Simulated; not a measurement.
Reactions of `[F][InH][GeH3]`.

Gas-phase electronic energies from the program, PBE0-D4/def2-TZVP geometries. CBS: MP2 limit from def2 TZ/QZ plus the TZ coupled-cluster correction, frozen cores. This one scheme is used for every species. DFT in def2-TZVPP. Elements past krypton have def2 core potentials. For Ge, In, Sn outer-core shells are correlated without core-valence functions, which leaves a few kJ/mol of doubt a bond. Scalar relativity is left out up to krypton. One conformer a species, not always the lowest.

```
                                                                    reaction  PBE-D4 (kJ/mol)  ωB97X-V (kJ/mol)  CCSD(T)/CBS(def2) (kJ/mol)
     `[F][InH][GeH3]` + `N[SiH](F)Cl` → `F[SiH](Cl)[NH][GeH3]` + `[F][InH2]`               56                41                          47
        `[F][InH][GeH3]` + `C=C[SiH2]S` → `C=C[SiH2][S][GeH3]` + `[F][InH2]`                8                 1                           6
         `[F][InH][GeH3]` + `N[SiH2]CF` → `F[CH2][InH][F]` + `N[SiH2][GeH3]`               55                62                          62
                       `[F][InH][GeH3]` + CH₃SH → `C[S][GeH3]` + `[F][InH2]`               15                 9                          15
            `[F][InH][GeH3]` + `C[SiH2]O` → `C[SiH2][O][GeH3]` + `[F][InH2]`               32                12                          22
                `[F][InH][GeH3]` + silanol → `[SiH3][O][GeH3]` + `[F][InH2]`               33                14                          24
                              `[F][InH][GeH3]` + HCl → `[F][InH][Cl]` + GeH₄              -50               -65                         -58
`[F][InH][GeH3]` + `C#[C][SnH2][Cl]` → `[F][In]([Cl])[GeH3]` + `C#[C][SnH3]`              -33               -34                         -33
```

Largest T1 diagnostic: 0.016, for `[F][InH2]`.

Wall times of runs on species here (2 to 13 atoms): PBE0-D4/def2-TZVPP single point (21 runs), 0.2 to 13 s each on 2 to 4 threads, plus one NVIDIA H100 GPU for one of the runs; PBE0-D4/def2-TZVP vibrational analysis (19 runs), 1.5 s to 3.6 min each on 2 to 4 threads, plus one NVIDIA H100 GPU for one of the runs. They ran on various Arm Neoverse and Intel Xeon processors (where recorded). Some hosts and some GPUs were shared with other jobs. The program was a development build.
